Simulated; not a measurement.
Kinetic energies: the exact non-interacting value of the Kohn-Sham orbitals and orbital-free approximations, in hartree. Species: Cs [Xe] 6s1; In+ [Kr] 4d10 5s2; Sr2+ [Kr]; Ru3+ [Kr] 4d5; Bi4+ [Xe] 4f14 5d10 6s1. Method: non-relativistic Kohn-Sham, r2SCAN, spin-polarised, spherical densities, point nucleus; meta-GGA in the generalised Kohn-Sham scheme; computed with a radial shooting solver on a logarithmic mesh with Libxc functionals. Every spin shell is full or empty, so the densities are truly spherical. Functionals are evaluated on that one density, not self-consistently.

| functional | Cs | In+ | Sr2+ | Ru3+ | Bi4+ |
|---|---|---|---|---|---|
| exact | 7554.02 | 5740.13 | 3131.15 | 4439.89 | 20092.3 |
| Thomas-Fermi | 7164.2 | 5435.5 | 2951.2 | 4196.6 | 19178 |
| von Weizsacker | 3044.3 | 2402.4 | 1426.5 | 1928.0 | 7029.6 |
| TF + vW | 10208 | 7837.9 | 4377.8 | 6124.6 | 26208 |
| TF + vW/5 | 7773.0 | 5916.0 | 3236.6 | 4582.2 | 20584 |
| Thakkar | 7507.5 | 5709.0 | 3116.6 | 4417.8 | 19937 |
| Pearson | 7486.0 | 5688.2 | 3099.6 | 4398.3 | 19929 |
| LKT | 8951.3 | 6851.9 | 3800.7 | 5338.4 | 23251 |
| PG1 | 8649.8 | 6614.2 | 3659.8 | 5147.8 | 22555 |
| Ernzerhof | 7522.2 | 5718.6 | 3120.1 | 4424.3 | 20001 |

Timing: 5 timed runs behind this needed 0.15 to 0.26 s of wall time each (median 0.21 s), on one thread of Arm Neoverse V2. The hosts were shared, so the times are rough.
